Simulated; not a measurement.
Molecular dynamics of CH9NSSi2

The input (input.yaml):

```yaml
crystal:
  periodic: [false, false, false]
  atoms:
    - { symbol: Si, position_ang: [-0.7742, 0.7395, -0.578] }
    - { symbol: "N", position_ang: [0.4527, 0.0871, 1.0278] }
    - { symbol: C, position_ang: [-0.0585, -0.854, 1.995] }
    - { symbol: S, position_ang: [-0.5448, 2.5929, 0.2876] }
    - { symbol: H, position_ang: [0.3248, 1.3921, 1.301] }
    - { symbol: H, position_ang: [-1.9991, 0.0108, -0.2356] }
    - { symbol: Si, position_ang: [0.2723, -0.001, -2.4963] }
    - { symbol: H, position_ang: [1.4133, -0.1178, 0.7789] }
    - { symbol: H, position_ang: [-1.0647, -0.5469, 2.2788] }
    - { symbol: H, position_ang: [0.5598, -0.8888, 2.896] }
    - { symbol: H, position_ang: [-0.109, -1.8598, 1.5676] }
    - { symbol: H, position_ang: [1.7271, 0.1671, -2.4404] }
    - { symbol: H, position_ang: [-0.2262, 0.7122, -3.6727] }
    - { symbol: H, position_ang: [0.0264, -1.4332, -2.7096] }
magnetization:
  spin_polarized: true
basis:
  gaussian: { orbitals: STO-3G }
hamiltonian:
  xc: pbe0
  dispersion: d4
md:
  timestep: 0.5
  n_steps: 150
  ensemble: nve
  temperature: 300.0
  initial_velocities: maxwell_boltzmann
  seed: 135567
```

Launched with:

```bash
$ dft run input.yaml --threads 1 --pin off --max-ram 2048MiB --backend cpu --events-out ev --progress --plain --runs-dir out
```

It starts from a rough guess of a transition structure, not a stationary point.

Output, in part (step lines, the closing report, with atoms numbered from 0):

```
md step     0: t =     0.00 fs  T =   300.0 K  F+E_penalty+E_count = -28915.57431728 eV  E_kin = 0.465336 eV  conserved = -28915.10898129 eV  (26 SCF iters)
md step     1: t =     0.50 fs  T =   306.1 K  F+E_penalty+E_count = -28915.58436968 eV  E_kin = 0.474791 eV  conserved = -28915.10957859 eV  (28 SCF iters)
md step     2: t =     1.00 fs  T =   311.1 K  F+E_penalty+E_count = -28915.59259664 eV  E_kin = 0.482628 eV  conserved = -28915.10996878 eV  (30 SCF iters)
md step     3: t =     1.50 fs  T =   311.6 K  F+E_penalty+E_count = -28915.59314840 eV  E_kin = 0.483260 eV  conserved = -28915.10988824 eV  (30 SCF iters)
md step     4: t =     2.00 fs  T =   308.0 K  F+E_penalty+E_count = -28915.58715222 eV  E_kin = 0.477764 eV  conserved = -28915.10938789 eV  (30 SCF iters)
md step     5: t =     2.50 fs  T =   305.2 K  F+E_penalty+E_count = -28915.58208153 eV  E_kin = 0.473331 eV  conserved = -28915.10875083 eV  (30 SCF iters)
md step     6: t =     3.00 fs  T =   309.0 K  F+E_penalty+E_count = -28915.58759591 eV  E_kin = 0.479299 eV  conserved = -28915.10829657 eV  (29 SCF iters)
md step     7: t =     3.50 fs  T =   323.9 K  F+E_penalty+E_count = -28915.61067352 eV  E_kin = 0.502450 eV  conserved = -28915.10822320 eV  (29 SCF iters)
[... lines left out ...]
Total energy: -28916.60581771 eV, -1062.6656634214 hartree
Atom 0 at    -0.375294     0.621679    -0.322691 Å, force    -3.682071     0.204887    -0.504770 eV/Å
Atom 1 at     0.325683    -0.610889     0.738377 Å, force    -0.757014    -1.955980     1.138829 eV/Å
Atom 2 at    -0.169100    -0.770131     2.201344 Å, force     1.662460     0.885225    -1.010252 eV/Å
Atom 3 at    -0.715917     2.660673     0.080878 Å, force     2.673832     1.367386     0.582111 eV/Å
Atom 4 at     0.618837     3.214284     0.059036 Å, force    -2.076448    -1.129495    -0.004628 eV/Å
Atom 5 at    -1.925916     0.409003    -0.399960 Å, force     2.150439    -0.229511     0.087806 eV/Å
Atom 6 at     0.246872     0.250371    -2.427754 Å, force     0.288990    -0.456978    -0.593023 eV/Å
Atom 7 at    -0.040580    -1.527637     0.267183 Å, force     0.850705     1.259755     0.641286 eV/Å
Atom 8 at    -0.161419     0.225046     2.693242 Å, force     0.130186    -0.265702    -0.152020 eV/Å
Atom 9 at     0.642506    -1.393838     2.684368 Å, force    -1.366330     0.295501    -0.062441 eV/Å
Atom 10 at    -1.195025    -1.168234     2.331050 Å, force     0.297964    -0.365975    -0.138522 eV/Å
Atom 11 at     1.380411     1.032122    -2.939591 Å, force    -0.467275    -0.407798     0.259391 eV/Å
Atom 12 at    -0.963421     0.652249    -3.101062 Å, force     0.181445     0.074843    -0.400628 eV/Å
Atom 13 at     0.416466    -1.184047    -2.715578 Å, force     0.113115     0.723843     0.156861 eV/Å
Dipole moment:     0.093710    -0.121057     0.022505 e Å
```

The steps, from the saved trajectory:

```tsv
time (fs)	T (K)	potential energy less start (eV)	conserved less start (meV/atom)
0.0	300	0.000	0.00
2.5	305	-0.008	0.02
5.0	424	-0.194	-0.06
7.5	478	-0.277	-0.05
10.0	512	-0.330	-0.01
12.5	670	-0.575	-0.05
15.0	797	-0.772	-0.10
17.5	827	-0.817	-0.02
20.0	898	-0.929	-0.11
22.5	847	-0.849	-0.06
25.0	833	-0.827	-0.07
27.5	821	-0.808	-0.04
30.0	853	-0.857	0.03
32.5	1108	-1.255	-0.15
35.0	1147	-1.314	0.02
37.5	1260	-1.493	-0.23
40.0	1051	-1.165	0.01
42.5	904	-0.939	-0.09
45.0	754	-0.704	0.00
47.5	724	-0.658	-0.04
50.0	824	-0.813	-0.04
52.5	901	-0.933	-0.08
55.0	1003	-1.092	-0.13
57.5	1031	-1.133	-0.01
60.0	1085	-1.220	-0.14
62.5	1031	-1.134	-0.03
65.0	919	-0.963	-0.19
67.5	592	-0.451	0.08
70.0	670	-0.575	-0.08
72.5	857	-0.865	-0.11
75.0	965	-1.031	0.02
```

The run went to its last step. The conserved energy stayed within 0.26 meV per atom of its start (net change 0.022 meV per atom), so the integration is sound. The system heated up, since it started high on the potential surface and ran downhill. A run of 0.075 ps of so small a system gives no equilibrium averages. The orbitals stay closed-shell, which can raise the energy where a bond breaks towards radicals; this wasn't checked here. Limits of this set-up: minimal basis.

The step under study would form N2–H5 and break Si1–N2, S4–H5. These pairs go: N2–H5 1.34 → 3.90 Å, Si1–N2 2.12 → 1.77 Å, S4–H5 1.80 → 1.45 Å. In the last frame they stand as before the step (other bonds may differ from the relaxed reactants and products). It ends as one piece, CH9NSSi2. Pairs count as bonded within 1.25 times the sum of covalent radii (0.12 Å more for H–H).

Last frame:

```xyz
14
Properties=species:S:1:pos:R:3
Si -0.375 0.622 -0.323
N 0.326 -0.611 0.738
C -0.169 -0.770 2.201
S -0.716 2.661 0.081
H 0.619 3.214 0.059
H -1.926 0.409 -0.400
Si 0.247 0.250 -2.428
H -0.041 -1.528 0.267
H -0.161 0.225 2.693
H 0.642 -1.394 2.684
H -1.195 -1.168 2.331
H 1.380 1.032 -2.940
H -0.963 0.652 -3.101
H 0.416 -1.184 -2.716
```

Run time: 11 min on 1 CPU thread of a shared host.
